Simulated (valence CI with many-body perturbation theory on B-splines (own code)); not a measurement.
# Forbidden lines of Fr XV

Computed by valence CI with perturbative core correlation (CI+MBPT): five valence electrons over a frozen Dirac-Fock core [Xe] 4f14, a basis of 7 s, 7 p, 8 d, 6 f, 4 g, 1 h functions for each j, with the one-electron correlation potential Σ1 (screened to all orders), the two-electron term Σ2, the three-electron term Σ3, Breit, model QED; selected single and double excitations, second order for the rest (own B-spline code, finite nucleus).

No measured levels were compared; by estimate terms of the open shell hold to 2 to 4 % of their energy, and close levels can change places. Among the levels kept, up to 310 cm⁻¹ of a level comes from second order outside the variational space, and about a tenth of that is noise between levels of different J, which matters for small intervals. The list stops below the first excitations out of the core. Only levels of the ground parity were solved; by the run's estimate the other parity begins above the list, which can be wrong where configurations are misplaced.

Lines 51 to 100 of 120 in falling wavelength, among levels below 62.090 eV, chosen from the decays that carry over 1 % of a level's rate. Wavelengths and rates use the calculated energies, so an error of 2000 cm⁻¹ moves a line at 2089 Å by 4.2 % and its rate by three times that or more. Electric multipoles are in the length gauge, E1 and E2 with the static RPA response of the core. S is in atomic units (e²a₀⁴ for E2 and M2, e²a₀⁶ for E3), for M1 in squared Bohr magnetons. Weak lines are less certain than strong ones. Lines between different terms over intervals too small for the method are left out, as are lines whose strength nearly cancels. Where a level lies close to another of its J and parity, the split of strength between their lines is uncertain.

Levels are named by their leading jj configuration (3d3/2^4 stands for four electrons in 3d with j = 3/2), which in mixed levels can hold well under half, so a name can repeat and another be missing. Letters in brackets count levels of one name in rising energy.

```csv
λ vac (Å),Upper,Lower,Type,A (s⁻¹),S (a.u.)
2089,(5d3/2 5d5/2^4) J=7/2 [a],(5d3/2^2 5d5/2^3) J=5/2 [b],M1,8.56e+02,2.31e+00
2065,(5d3/2^2 5d5/2^3) J=5/2 [c],(5d3/2^3 5d5/2^2) J=7/2 [b],M1,7.43e+02,1.46e+00
2032,(5d3/2 5d5/2^4) J=5/2 [a],(5d3/2^2 5d5/2^3) J=7/2 [a],M1,1.35e+03,2.52e+00
2020,(5d3/2^2 5d5/2^3) J=13/2,(5d3/2^3 5d5/2^2) J=11/2,M1,2.94e+02,1.26e+00
1978,(5d3/2^3 5d5/2^2) J=7/2 [a],(5d3/2^4 5d5/2) J=5/2,M1,7.40e+02,1.70e+00
1962,(5d3/2^2 5d5/2^3) J=5/2 [a],(5d3/2^3 5d5/2^2) J=5/2 [a],M1,3.40e+03,5.71e+00
1938,(5d3/2^2 5d5/2^3) J=3/2 [a],(5d3/2^3 5d5/2^2) J=3/2 [a],M1,1.99e+03,2.15e+00
1913,(5d3/2 5d5/2^4) J=3/2 [a],(5d3/2^2 5d5/2^3) J=5/2 [b],M1,6.79e+02,7.04e-01
1912,(5d3/2^3 5d5/2^2) J=3/2 [a],(5d3/2^4 5d5/2) J=5/2,M1,2.37e+03,2.46e+00
1860,(5d3/2^2 5d5/2^3) J=5/2 [b],(5d3/2^3 5d5/2^2) J=3/2 [a],M1,3.23e+02,4.63e-01
1837,(5d3/2 5d5/2^4) J=3/2 [a],(5d3/2^2 5d5/2^3) J=3/2 [a],M1,1.96e+03,1.81e+00
1836,(5d3/2 5d5/2^4) J=11/2,(5d3/2^2 5d5/2^3) J=13/2,M1,6.13e+02,1.69e+00
1814,(5d3/2^3 5d5/2^2) J=3/2 [b],(5d3/2^3 5d5/2^2) J=5/2 [a],M1,1.25e+02,1.10e-01
1802,(5d3/2^2 5d5/2^3) J=5/2 [b],(5d3/2^3 5d5/2^2) J=7/2 [a],M1,6.27e+02,8.16e-01
1787,(5d3/2^2 5d5/2^3) J=7/2 [b],(5d3/2^3 5d5/2^2) J=5/2 [b],M1,3.49e+01,5.91e-02
1785,(5d3/2 5d5/2^4) J=7/2 [a],(5d3/2^2 5d5/2^3) J=9/2 [a],M1,1.85e+03,3.11e+00
1778,(5d3/2^2 5d5/2^3) J=9/2 [b],(5d3/2^3 5d5/2^2) J=9/2,M1,1.86e+03,3.88e+00
1776,(5d3/2^2 5d5/2^3) J=5/2 [d],(5d3/2^2 5d5/2^3) J=5/2 [b],M1,6.37e+02,7.94e-01
1723,(5d3/2 5d5/2^4) J=5/2 [a],(5d3/2^2 5d5/2^3) J=5/2 [a],M1,4.82e+03,5.48e+00
1714,(5d3/2 5d5/2^4) J=3/2 [a],(5d3/2^2 5d5/2^3) J=1/2 [a],M1,1.82e+03,1.36e+00
1713,(5d3/2^2 5d5/2^3) J=7/2 [b],(5d3/2^3 5d5/2^2) J=9/2,M1,4.59e+02,6.85e-01
1710,(5d3/2^2 5d5/2^3) J=7/2 [c],(5d3/2^3 5d5/2^2) J=7/2 [b],M1,7.24e+02,1.07e+00
1705,(5d3/2^2 5d5/2^3) J=3/2 [b],(5d3/2^3 5d5/2^2) J=1/2,M1,2.64e+02,1.94e-01
1689,(5d3/2^3 5d5/2^2) J=9/2,(5d3/2^4 5d5/2) J=5/2,E2,7.69e-01,9.43e-02
1672,(5d3/2^2 5d5/2^3) J=7/2 [a],(5d3/2^3 5d5/2^2) J=5/2 [a],M1,3.74e+02,5.19e-01
1651,(5d3/2 5d5/2^4) J=11/2,(5d3/2^2 5d5/2^3) J=9/2 [a],M1,7.89e+02,1.58e+00
1641,(5d3/2^2 5d5/2^3) J=9/2 [b],(5d3/2^3 5d5/2^2) J=11/2,M1,6.30e+02,1.03e+00
1626,(5d3/2 5d5/2^4) J=7/2 [a],(5d3/2^2 5d5/2^3) J=7/2 [a],M1,1.62e+03,2.06e+00
1623,(5d3/2^2 5d5/2^3) J=3/2 [b],(5d3/2^3 5d5/2^2) J=5/2 [b],M1,3.24e+02,2.05e-01
1622,(5d3/2^3 5d5/2^2) J=5/2 [b],(5d3/2^4 5d5/2) J=5/2,M1,5.39e+00,5.12e-03
1622,(5d3/2^3 5d5/2^2) J=5/2 [b],(5d3/2^4 5d5/2) J=5/2,E2,5.28e+00,3.18e-01
1583,(5d3/2 5d5/2^4) J=11/2,(5d3/2^2 5d5/2^3) J=11/2,M1,2.79e+03,4.92e+00
1566,(5d3/2^2 5d5/2^3) J=1/2 [b],(5d3/2^3 5d5/2^2) J=1/2,M1,9.20e+02,2.62e-01
1547,(5d3/2^3 5d5/2^2) J=1/2,(5d3/2^4 5d5/2) J=5/2,E2,1.66e+00,2.62e-02
1541,(5d3/2^2 5d5/2^3) J=9/2 [b],(5d3/2^3 5d5/2^2) J=7/2 [a],M1,6.15e+02,8.35e-01
1495,(5d3/2^2 5d5/2^3) J=5/2 [c],(5d3/2^3 5d5/2^2) J=3/2 [a],M1,4.96e+02,3.69e-01
1492,(5d3/2^2 5d5/2^3) J=7/2 [b],(5d3/2^3 5d5/2^2) J=7/2 [a],M1,2.84e+01,2.80e-02
1479,(5d3/2^2 5d5/2^3) J=7/2 [c],(5d3/2^3 5d5/2^2) J=5/2 [b],M1,3.77e+02,3.62e-01
1457,(5d3/2^2 5d5/2^3) J=5/2 [c],(5d3/2^3 5d5/2^2) J=7/2 [a],M1,1.39e+03,9.54e-01
1441,(5d3/2^2 5d5/2^3) J=9/2 [c],(5d3/2^3 5d5/2^2) J=7/2 [b],M1,7.56e+02,8.38e-01
1428,(5d3/2^2 5d5/2^3) J=7/2 [c],(5d3/2^3 5d5/2^2) J=9/2,M1,8.08e+02,6.99e-01
1422,(5d3/2 5d5/2^4) J=7/2 [a],(5d3/2^2 5d5/2^3) J=5/2 [a],M1,2.06e+02,1.76e-01
1417,(5d3/2 5d5/2^4) J=3/2 [a],(5d3/2^3 5d5/2^2) J=3/2 [b],M1,5.62e+01,2.37e-02
1413,(5d3/2^3 5d5/2^2) J=7/2 [b],(5d3/2^4 5d5/2) J=5/2,M1,7.41e+01,6.20e-02
1409,(5d3/2^2 5d5/2^3) J=3/2 [b],(5d3/2^3 5d5/2^2) J=3/2 [a],M1,4.99e+02,2.07e-01
1404,(5d3/2^2 5d5/2^3) J=3/2 [a],(5d3/2^3 5d5/2^2) J=5/2 [a],M1,1.62e+03,6.62e-01
1341,(5d3/2^2 5d5/2^3) J=5/2 [d],(5d3/2^3 5d5/2^2) J=3/2 [b],M1,6.70e+02,3.59e-01
1338,(5d3/2 5d5/2^4) J=3/2 [a],(5d3/2^2 5d5/2^3) J=5/2 [a],M1,5.68e+02,2.02e-01
1312,(5d3/2^2 5d5/2^3) J=1/2 [b],(5d3/2^3 5d5/2^2) J=3/2 [a],M1,1.85e+03,3.11e-01
1250,(5d3/2 5d5/2^4) J=5/2 [a],(5d3/2^3 5d5/2^2) J=5/2 [b],M1,8.11e+02,3.52e-01
```

Cost: the calculation behind this took 9.7 min (wall time) on one thread of Arm Neoverse V1. The host was shared with other jobs, which can slow a run.
